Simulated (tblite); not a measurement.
Species: C11H18N (charge +1).
Numbering: `[CH2:1]=[CH:2]/[CH:3]=[CH:4]/[CH:5]=[CH:6]/[CH:7]=[CH:8]/[N+:9]([CH3:10])([CH3:11])[CH3:12]` (hydrogens: H13, H14 on C1; H15 on C2; H16 on C3; H17 on C4; H18 on C5; H19 on C6; H20 on C7; H21 on C8; H22, H23, H24 on C10; H25, H26, H27 on C11; H28, H29, H30 on C12)

The geometry is computed with GFN2-xTB (gas phase).

Task: What internal coordinates does the optimisation give?

Result: 
| bond | length (Å) |
| --- | --- |
| C1=C2 | 1.335 |
| C2–C3 | 1.432 |
| C3=C4 | 1.353 |
| C4–C5 | 1.420 |
| C5=C6 | 1.355 |
| C6–C7 | 1.424 |
| C7=C8 | 1.341 |
| C8–N9 | 1.470 |
| N9–C10, N9–C11, N9–C12 | 1.476 |
| C1–H13 | 1.078 |
| C1–H14 | 1.076 |
| C2–H15 | 1.082 |
| C3–H16 | 1.083 |
| C4–H17 | 1.082 |
| C5–H18 | 1.083 |
| C6–H19 | 1.080 |
| C7–H20 | 1.082 |
| C8–H21 | 1.076 |
| C10–H22 and 8 like bonds | 1.089 |

Bonds in one row agree within 0.01 Å and their mean is given. A selection of angles:
| angle | degrees |
| --- | --- |
| C2–C1–H13 | 121.7 |
| C2–C1–H14 | 121.8 |
| H13–C1–H14 | 116.5 |
| C1–C2–C3 | 123.2 |
| C1–C2–H15 | 120.2 |
| C3–C2–H15 | 116.6 |
| C2–C3–C4 | 123.6 |
| C2–C3–H16 | 116.8 |
| C4–C3–H16 | 119.6 |
| C3–C4–C5 | 123.4 |
| C3–C4–H17 | 119.5 |
| C5–C4–H17 | 117.2 |
| C4–C5–C6 | 123.8 |
| C4–C5–H18 | 116.9 |
| C6–C5–H18 | 119.3 |
| C5–C6–C7 | 123.0 |
| C5–C6–H19 | 119.6 |
| C7–C6–H19 | 117.4 |
| C6–C7–C8 | 123.1 |
| C6–C7–H20 | 115.9 |
| C8–C7–H20 | 121.0 |
| C7–C8–N9 | 124.3 |
| C7–C8–H21 | 121.2 |
| N9–C8–H21 | 114.6 |
| C8–N9–C10 | 110.2 |
| C10–N9–C11 | 109.6 |
| N9–C10–H22 | 110.2 |
| H22–C10–H23 | 108.9 |

Torsions: C1–C2–C3–C4 180° (antiperiplanar); C2–C3–C4–C5 180° (antiperiplanar); C3–C4–C5–C6 180° (antiperiplanar); C4–C5–C6–C7 180° (antiperiplanar); C5–C6–C7–C8 180° (antiperiplanar); C6–C7–C8–N9 180° (antiperiplanar); C7–C8–N9–C10 60° (synclinal).

C7 (alkene CH carbon) is planar (angles 123.1°, 121.0° and 115.9°, sum 360.0°, 0.00 Å off the plane of its three neighbours). C6 (alkene CH carbon) is planar (angles 123.0°, 119.6° and 117.4°, sum 360.0°, 0.00 Å off the plane of its three neighbours). C2 (alkene CH carbon) is planar (angles 123.2°, 120.2° and 116.6°, sum 360.0°, 0.00 Å off the plane of its three neighbours). C1 (terminal =CH2 carbon) is planar (angles 121.8°, 121.7° and 116.5°, sum 360.0°, 0.00 Å off the plane of its three neighbours). N9 (ammonium nitrogen) is tetrahedral (angles from 108.9° to 110.2°). C4 (alkene CH carbon) is planar (angles 123.4°, 119.5° and 117.2°, sum 360.0°, 0.00 Å off the plane of its three neighbours). C3 (alkene CH carbon) is planar (angles 123.6°, 119.6° and 116.8°, sum 360.0°, 0.00 Å off the plane of its three neighbours).

Point group: Cs (every atom within 0.08 Å of its image). Its GFN2-xTB frequencies are all real (lowest 25 cm⁻¹). 2 starts were optimised and ended at 0.00 and 0.06 kcal/mol (GFN2-xTB); the lowest of these is shown.

On one thread, Arm Neoverse V2 (aarch64), shared host with 96 logical CPUs at a one-minute load of 37, this took 0.3 s of wall time. That covers the optimisation of the geometry.

One conformer stands for the species.
